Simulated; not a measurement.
Initial-state core-level shifts of the rutherfordium ion Rf2+ when its valence configuration changes from [Rn] 5f14 7s2. All-electron calculation, scalar-relativistic Kohn-Sham, PBEsol, spin-polarised, spherical densities, point nucleus; open shells are filled with parallel spins first (spin-orbit coupling, left out, can overturn this in heavy ions). Program: a radial shooting solver on a logarithmic mesh with Libxc functionals. Shifts are changes of the shell-averaged eigenvalues in eV (positive: less bound).

\begin{tabular}{lrrrr}
valence & 1s & 3p & 4s & 6s \\ \hline
5f13 6d1 7s2 & -6.779 & -7.539 & -7.444 & -4.513 \\
5f12 6d2 7s2 & -13.668 & -15.274 & -15.053 & -8.842 \\
5f13.5 7s2 7p0.5 & -5.273 & -5.657 & -5.610 & -4.197 \\
5f12.5 7s2 7p1.5 & -16.052 & -17.280 & -17.106 & -12.497 \\
5f13 6d1 7s1 7p1 & -8.531 & -9.275 & -9.184 & -6.241 \\
5f14 7s1 7p1 & -1.810 & -1.787 & -1.792 & -1.799 \\
5f12 7s2 7p2 & -21.563 & -23.248 & -22.994 & -16.609 \\
5f12 6d0.5 7s2 7p1.5 & -19.591 & -21.257 & -21.012 & -14.686 \\
5f13 7s1 7p2 & -12.269 & -13.047 & -12.946 & -9.977 \\
\end{tabular}

Cost: 10 timed runs behind this took 0.39 to 0.42 s of wall time each (median 0.4 s), on one thread (processor not recorded).
